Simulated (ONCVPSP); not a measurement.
Scattering properties, ONCV potential for Cm (Z = 96)

* Element: Cm (Z = 96)
* Generator: ONCVPSP 4.0.1
* Type: optimised norm-conserving Vanderbilt (ONCV)
* Functional: PBE
* Relativity: scalar-relativistic
* Frozen core: [Rn] 5f7
* Valence charge: 3
* Reference configuration: 6d1 7s1 7p1
* Partial waves: 7s: rc 3.20 bohr, ncon 3, nbas 6, qcut 1.8 1/bohr, 3 projectors, debl 2.9 Ha; 7p: rc 3.55 bohr, ncon 4, nbas 7, qcut 2.8 1/bohr, 2 projectors, debl 2.5 Ha; 6d: rc 3.35 bohr, ncon 5, nbas 10, qcut 3.6 1/bohr, 2 projectors, debl 3.2 Ha
* Local potential: polynomial inside 3.20 bohr (lpopt 4, dvloc0 3 Ha)
* Core correction: polynomial model core, fcfact 0.55

The phase is arctan(r·R′/R) of the radial function R(r), unwrapped; energies in Ha, scanned from -2 to 5 Ha. A pole is an energy at which the radial function vanishes at the test radius. The pseudo phase is shifted by a multiple of π to meet the all-electron one at the reference energy, and phase errors are pseudo minus all-electron; the curves can meet again beyond the range given. Levels narrower than the energy grid can be missing from the lists of poles.

For each channel, where are the poles, and over which energies does the pseudopotential scatter like the atom?

| channel | radius (bohr) | reference energy (Ha) | poles, all-electron | poles, pseudo | unbroken range about the reference energy with phases within 0.05 rad | phase error 1 Ha above the reference energy (rad) |
| --- | --- | --- | --- | --- | --- | --- |
| s | 3.26 | -0.20 | 0.63, 3.85 | 0.62, 3.85 | the whole range | -0.001 |
| p | 3.61 | -0.07 | -0.99, 0.94, 3.65 | 0.84, 3.19 | -0.8 to 1.4 | -0.030 |
| d | 3.40 | -0.12 | 0.14, 2.27 | 0.14, 2.30 | below 0.6 | +0.333 |

Phases in the d channel:

```tsv
E (Ha)	all-electron	pseudo
-1.98	1.391	1.391
-1.80	1.379	1.380
-1.62	1.366	1.367
-1.44	1.349	1.350
-1.26	1.327	1.328
-1.08	1.297	1.299
-0.90	1.254	1.256
-0.72	1.183	1.187
-0.54	1.041	1.047
-0.36	0.606	0.617
-0.18	-0.798	-0.797
0.00	-1.408	-1.406
0.18	-1.606	-1.599
0.36	-1.737	-1.722
0.54	-1.891	-1.856
0.72	-2.191	-2.086
0.90	-3.078	-2.718
1.08	-4.049	-3.840
1.26	-4.370	-4.298
1.44	-4.504	-4.470
1.62	-4.578	-4.559
1.80	-4.628	-4.615
1.98	-4.665	-4.656
2.16	-4.696	-4.690
2.34	-4.723	-4.719
2.52	-4.751	-4.748
2.70	-4.780	-4.779
2.88	-4.815	-4.815
3.06	-4.863	-4.863
3.24	-4.939	-4.938
3.42	-5.093	-5.082
3.60	-5.579	-5.490
3.78	-6.917	-6.702
3.96	-7.452	-7.366
4.14	-7.614	-7.566
4.32	-7.690	-7.655
4.50	-7.735	-7.707
4.68	-7.766	-7.741
4.86	-7.789	-7.765
```

Timing: the ONCVPSP run behind this needed 6.3 s (wall time) on one thread (processor not recorded).
